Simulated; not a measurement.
The strontium ion Sr4+, 34 electrons, occupied as [Ar] 3d10 4s2 4p4.

Method: scalar-relativistic Kohn-Sham, LDA (Slater exchange, Perdew-Wang correlation), spin-unpolarised, spherical densities, finite nucleus; Fermi nuclear charge, rms radius 4.224 fm; computed with a radial shooting solver on a logarithmic mesh with Libxc functionals.

Energy parts (eV):
part                       energy
total                  -86299.354
kinetic                 88473.428
electron-nucleus      -206348.372
Hartree                 34290.416
exchange-correlation    -2714.826

Orbitals (lengths in bohr, moments of r in powers of bohr; r(90%) holds 90 % of the orbital's charge):
1s: occ. 2; eigenvalue (eV) -15961.80; r(90%) 0.0702
2s: occ. 2; eigenvalue (eV) -2203.634; r(90%) 0.267
2p: occ. 6; eigenvalue (eV) -1965.254; r(90%) 0.245
3s: occ. 2; eigenvalue (eV) -380.5229; r(90%) 0.731
3p: occ. 6; eigenvalue (eV) -303.5525; r(90%) 0.758
3d: occ. 10; eigenvalue (eV) -175.9848; r(90%) 0.805
4s: occ. 2; eigenvalue (eV) -84.3179; r(90%) 1.88
4p: occ. 4; eigenvalue (eV) -64.8198; r(90%) 2.12
4d: occ. 0; eigenvalue (eV) -37.2072; r(90%) 2.81
4f: occ. 0; eigenvalue (eV) -17.3882; r(90%) 4.76
5s: occ. 0; eigenvalue (eV) -31.0911; r(90%) 4.03
5p: occ. 0; eigenvalue (eV) -25.2928; r(90%) 4.57

The highest occupied level is 4p at -64.820 eV. The electron density at the nucleus is 6.17e+04 e/bohr^3 (large components only). The density falls to 0.001 e/bohr^3 at r = 2.99 bohr. Summed over all electrons, <r^2> = 18.78 bohr^2, which gives a Langevin (diamagnetic) susceptibility term of -14.9 x 10^-6 cm^3/mol.

The run behind this needed 0.13 s of wall time on one thread (processor not recorded).
